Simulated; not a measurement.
Born–Oppenheimer molecular dynamics of CH5SSbSi (9 atoms, charge 0, multiplicity 1). It starts at the highest image of a converged band. Of that band: The profile has 2 maxima (images 3, 5) with wells between them (image 4): this band takes more than one step, which may be the mechanism or a detour left from its start path. Neighbouring images differ by up to 1.6 eV, so the band resolves the path poorly. A vibrational analysis at the climbing image gives one clearly imaginary mode, 745i cm⁻¹: a first-order saddle point.

Theory: RKS PBE0-D4/def2-SVP.

* ensemble: NVE (velocity Verlet)
* time step: 0.5 fs
* steps asked: 101
* starting velocities drawn for: 300 K
* seed: 11669

First frame:

```xyz
9
Properties=species:S:1:pos:R:3
Si -0.779 1.108 0.374
C 0.339 -0.375 0.020
S 0.492 -1.445 1.448
Sb 1.313 -0.450 -1.806
H -0.145 1.900 1.466
H -0.916 1.960 -0.851
H -2.127 0.633 0.801
H -0.227 -1.465 -0.046
H 2.138 -1.912 -1.422
```

Question: How far do the bonds stretch over the last three quarters of this one trajectory? (Pairs bonded in most of those frames.)

Answer: 
```json
{"bond": "Si1–C2", "mean (Å)": "1.910", "spread (Å)": "0.029", "shortest": "1.87", "longest": "1.97"}
{"bond": "Si1–H5", "mean (Å)": "1.492", "spread (Å)": "0.016", "shortest": "1.47", "longest": "1.51"}
{"bond": "Si1–H6", "mean (Å)": "1.498", "spread (Å)": "0.010", "shortest": "1.48", "longest": "1.52"}
{"bond": "Si1–H7", "mean (Å)": "1.498", "spread (Å)": "0.021", "shortest": "1.46", "longest": "1.53"}
{"bond": "C2–S3", "mean (Å)": "1.704", "spread (Å)": "0.085", "shortest": "1.56", "longest": "1.79"}
{"bond": "C2–Sb4", "mean (Å)": "2.171", "spread (Å)": "0.078", "shortest": "2.08", "longest": "2.30"}
{"bond": "C2–H8", "mean (Å)": "1.394", "spread (Å)": "0.306", "shortest": "1.15", "longest": "2.31"}
{"bond": "Sb4–H9", "mean (Å)": "1.730", "spread (Å)": "0.043", "shortest": "1.66", "longest": "1.79"}
```

Mean temperature of the second half: 521 K. The conserved energy stayed within 0.075 meV per atom of its start (net change -0.026 meV per atom), so the integration is sound. The kinetic energy rose, since the run started high on the potential surface and went downhill. A run of 0.051 ps of so small a system gives no equilibrium averages. The orbitals stay closed-shell, which can raise the energy where a bond breaks towards radicals; this wasn't checked here.

Time of the run: 9.8 min on 2 threads of Intel(R) Xeon(R) Platinum 8259CL CPU @ 2.50GHz (Skylake/Cascade Lake), on a shared host, peak memory 0.27 GiB.
